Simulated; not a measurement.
Reactions of C2H8OSi2 (`OC=C[SiH2][SiH3]`).

Program: an electronic-structure code. Geometries: PBE0-D4/def2-TZVP. ΔE: electronic, gas phase. CCSD(T)/CBS adds triple-zeta CCSD(T) − MP2 to the extrapolated MP2 energy (def2 sets, frozen cores). This one scheme is used for every species. Double bonds are as drawn, so ΔE can hold a change between cis and trans. Functionals use def2-TZVPP. One conformer a species, not always the lowest.

| reaction | r2SCAN-D4 (kcal/mol) | HF/CBS(def2) (kcal/mol) | PBE0-D4 (kcal/mol) |
| --- | --- | --- | --- |
| `O/C=C/[SiH2][SiH3]` + `C=C(O)F` → `C=C(F)O[SiH3]` + `O/C=C/[SiH3]` | -19.7 | -27.5 | -16.9 |
| `O/C=C/[SiH2][SiH3]` + `NBO` → `NBO[SiH3]` + `O/C=C/[SiH3]` | -20.7 | -29.5 | -18.0 |
| `O/C=C/[SiH2][SiH3]` + `C=CS` → `C=CS[SiH3]` + `O/C=C/[SiH3]` | -13.1 | -16.3 | -12.2 |
| `O/C=C/[SiH2][SiH3]` + `N=CF` → `F/C=N/[SiH3]` + `O/C=C/[SiH3]` | -11.5 | -17.2 | -9.4 |
| `O/C=C/[SiH2][SiH3]` + HCl → `O/C=C\Cl` + disilane | 12.5 | 13.0 | 12.5 |
| `O/C=C/[SiH2][SiH3]` + `O[Si](Cl)(Cl)Cl` → `[SiH3]O[Si](Cl)(Cl)Cl` + `O/C=C/[SiH3]` | -24.2 | -33.9 | -21.9 |
| `O/C=C/[SiH2][SiH3]` + `[CH3][Al]([OH])[SiH3]` → `[CH3][Al]([SiH3])[O][SiH3]` + `O/C=C/[SiH3]` | -25.3 | -35.3 | -22.9 |

Q: Give the CCSD(T)/CBS values in the same order. (Best estimate.)

A: Computed: -21.3, -22.3, -14.2, -12.1, 13.6, -26.4, -26.9 kcal/mol.

Largest T1 diagnostic: 0.014, for `F/C=N/[SiH3]`.

Wall-clock times of runs on species here (2 to 14 atoms): PBE0-D4/def2-TZVPP single point (17 runs), 0.2 to 6 s each on 2 to 4 threads, plus one NVIDIA H100 GPU for one of the runs; PBE0-D4/def2-TZVP vibrational analysis (14 runs), 1.5 s to 3.6 min each on 2 to 4 threads. They ran on various AMD EPYC, Arm Neoverse and Intel Xeon processors (where recorded). Some hosts and some GPUs were shared, and the program was a development build.
